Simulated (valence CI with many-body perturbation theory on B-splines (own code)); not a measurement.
# Rg¹⁰⁶⁺: what each term of the Hamiltonian does

Calculated by configuration interaction combined with many-body perturbation theory (CI+MBPT): three valence electrons over a frozen Dirac-Fock core [He], a basis of 11 s, 11 p, 9 d, 7 f, 5 g, 2 h, 1 i functions for each j, with the one-electron correlation potential Σ1 (screened to all orders), the two-electron term Σ2, the three-electron term Σ3, Breit, model QED; selected single and double excitations, second order for the rest (own B-spline code, finite nucleus).

No measured spectrum was set against this ion. As an estimate, large intervals hold to a few tenths of a per cent, small ones and those within an open d or f shell to about a per cent. The start configuration was taken from a lighter ion of the sequence.

Each rung adds one term. CI alone is the Dirac-Coulomb CI over the frozen core; QED comes last and gives the full result, which names the levels. Energies are above (2s^2 2p1/2) J=1/2 on the same rung, in × 10³ cm⁻¹.

Levels are named by their leading jj configuration (3d3/2^4 stands for four electrons in 3d with j = 3/2), which in mixed levels can hold well under half, so a name can repeat and another be missing. Letters in brackets count levels of one name in rising energy.

```
                     Level  CI alone      Σ1      Σ2     Σ3    Breit      QED    Full
        (2s 2p1/2^2) J=1/2    3926.3   -8.16   -5.65  -0.53  +834.08  -633.95  4112.1
        (2s^2 2p3/2) J=3/2     88783   +8.19   -0.87  -1.10  -994.44   -53.25   87742
(2s 2p1/2 2p3/2) J=3/2 [a]     91345   +0.14   -2.39  -0.93  -308.01  -676.33   90357
    (2s 2p1/2 2p3/2) J=5/2     92000   +0.13   -3.25  -1.16  -682.51  -675.89   90637
(2s 2p1/2 2p3/2) J=3/2 [b]     92985   +0.14   -4.62  -1.78  -449.93  -677.05   91852
    (2s 2p1/2 2p3/2) J=1/2     92892   +0.14   -5.38  -1.73  -305.90  -677.07   91902
     (2p1/2^2 2p3/2) J=3/2     96862   -7.86  -10.14  -1.90  +437.36  -1298.1   95982
        (2s 2p3/2^2) J=5/2    180598   +8.52   -2.52  -1.52  -1509.7  -719.14  178374
        (2s 2p3/2^2) J=1/2    181898   +8.53   -3.02  -1.88  -1167.8  -720.32  180014
        (2s 2p3/2^2) J=3/2    182089   +8.52   -4.81  -1.86  -1334.3  -720.44  180037
     (2p1/2 2p3/2^2) J=3/2    184934   +0.28   -6.54  -1.86  -674.46  -1357.8  182894
     (2p1/2 2p3/2^2) J=5/2    185315   +0.28   -6.16  -1.86  -968.06  -1357.6  182982
     (2p1/2 2p3/2^2) J=1/2    185870   +0.28   -5.91  -1.87  -578.75  -1358.3  183926
           (2s^2 3s) J=1/2    244641   +9.75   -0.73  -1.86  -1112.1   +22.34  243559
        (2s^2 3p1/2) J=1/2    245859   +7.55   -1.04  -1.86  -915.69  -180.17  244767
   (2s 2p1/2 3s) J=1/2 [a]    247048   +1.88   -1.59  -1.86  -439.86  -593.21  246013
       (2s 2p1/2 3s) J=3/2    247523   +1.76   -3.09  -1.86  -671.86  -595.56  246252
   (2s 2p1/2 3s) J=1/2 [b]    248050   +1.87   -1.88  -1.86  -553.18  -592.15  246903
(2s 2p1/2 3p1/2) J=1/2 [a]    248002   -0.23   -1.59  -1.86  -243.20  -789.04  246966
    (2s 2p1/2 3p1/2) J=3/2    248497   -0.23   -2.97  -1.86  -522.35  -787.78  247182
(2s 2p1/2 3p1/2) J=1/2 [b]    249278   -0.18   -4.83  -1.86  -308.90  -785.92  248176
        (2p1/2^2 3s) J=1/2    251675   -6.17   -7.75  -1.86  +358.54  -1215.5  250802
     (2p1/2^2 3p1/2) J=1/2    252501   -8.14   -8.90  -1.86  +538.51  -1403.8  251617
        (2s^2 3p3/2) J=3/2    272076   +9.86   -1.23  -1.86  -1202.4  -166.91  270713
        (2s^2 3d3/2) J=3/2    272881  +10.21   -1.21  -1.83  -1257.2  -207.84  271423
           (2p3/2^3) J=3/2    274638   +8.69   -4.41  -1.86  -1635.6  -1404.7  271600
(2s 2p1/2 3p3/2) J=3/2 [a]    274436   +1.85   -1.83  -1.86  -496.98  -787.75  273149
    (2s 2p1/2 3p3/2) J=5/2    274964   +1.84   -3.22  -1.86  -765.56  -786.85  273408
(2s 2p1/2 3p3/2) J=3/2 [b]    275017   +1.85   -3.48  -1.86  -709.87  -785.85  273518
    (2s 2p1/2 3p3/2) J=1/2    275030   +1.84   -3.63  -1.86  -675.96  -787.81  273563
(2s 2p1/2 3d3/2) J=3/2 [a]    275086   +2.23   -1.51  -1.83  -506.26  -826.36  273752
```

The middle columns are the shifts that each term adds.

Task: How does the ionisation energy move along the ladder, and which term matters most?

Result: CI alone 52152, + Σ1 52153, + Σ2 52153, + Σ3 52153, + Breit 51992, + QED 51966 eV. The largest step is Breit, -161 eV.

Run time: the calculation behind this took 1.9 min on one thread of Arm Neoverse V1. The host was shared with other jobs.
